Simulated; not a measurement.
Species: Pd5+. Configuration: [Ar] 3d10 4s1 4p6 4d6 (not the ground configuration).

All-electron calculation, scalar-relativistic Kohn-Sham, BLYP, spin-polarised, spherical densities, finite nucleus; open shells are filled with parallel spins first (spin-orbit coupling, left out, can overturn this in heavy ions); Fermi nuclear charge, rms radius 4.5318 fm. Program: a radial shooting solver on a logarithmic mesh with Libxc functionals.

Energy parts (hartree):
| part | energy |
|---|---|
| total | -5036.79646 |
| kinetic | 5224.69876 |
| electron-nucleus | -12049.14002 |
| Hartree | 1929.48366 |
| exchange-correlation | -141.83885 |

Orbitals (lengths in bohr, moments of r in powers of bohr; <r^-3> diverges for s and p1/2; r(max) is where P^2 peaks; r(90%) holds 90 % of the orbital's charge):
orbital  occ.  eigenvalue (hartree)   r(max)  <1/r>  r(90%)  <r^-3>
1s up       1             -891.3040  0.02066  48.24  0.0571       -
1s down     1             -891.2928  0.02066  48.24  0.0571       -
2s up       1             -132.7700   0.1168  10.94   0.214       -
2s down     1             -132.7278   0.1168  10.94   0.214       -
2p up       3             -119.3680  0.09338  10.58   0.196    3505
2p down     3             -119.3337  0.09337  10.58   0.196    3506
3s up       1             -26.41621   0.3417  3.829   0.559       -
3s down     1             -26.38651   0.3418  3.828   0.558       -
3p up       3             -22.01351   0.3348  3.648   0.570   619.4
3p down     3             -21.98088   0.3349  3.648   0.570   619.2
3d up       5             -15.02206   0.2819  3.422   0.566   84.37
3d down     5             -14.97848   0.2821  3.423   0.565   84.37
4s up       1              -6.07172   0.8432  1.495    1.33       -
4s down     0              -5.88517   0.8411  1.498    1.33       -
4p up       3              -4.76606   0.8943  1.363    1.45   109.5
4p down     3              -4.58108   0.8931  1.361    1.46   109.5
4d up       5              -2.83466    1.013  1.110    1.79   10.86
4d down     1              -2.66698    1.018  1.094    1.84   10.55

The highest occupied level is 4d down at -72.572 eV. The configuration is held as typed, so some empty levels lie below it. Summed over all electrons, <r^2> = 20.56 bohr^2, which gives a Langevin (diamagnetic) susceptibility term of -16.3 x 10^-6 cm^3/mol. Spin moment in Bohr magnetons: 5. The density falls to 0.001 e/bohr^3 at r = 2.79 bohr. The spin density at the nucleus is 242.9 e/bohr^3 (1s 0.9, 2s -1.4, 3s 0.7, 4s 242.7). The electron density at the nucleus is 1.358e+05 e/bohr^3 (large components only).

The calculation behind this needed 0.17 s on one thread (processor not recorded).
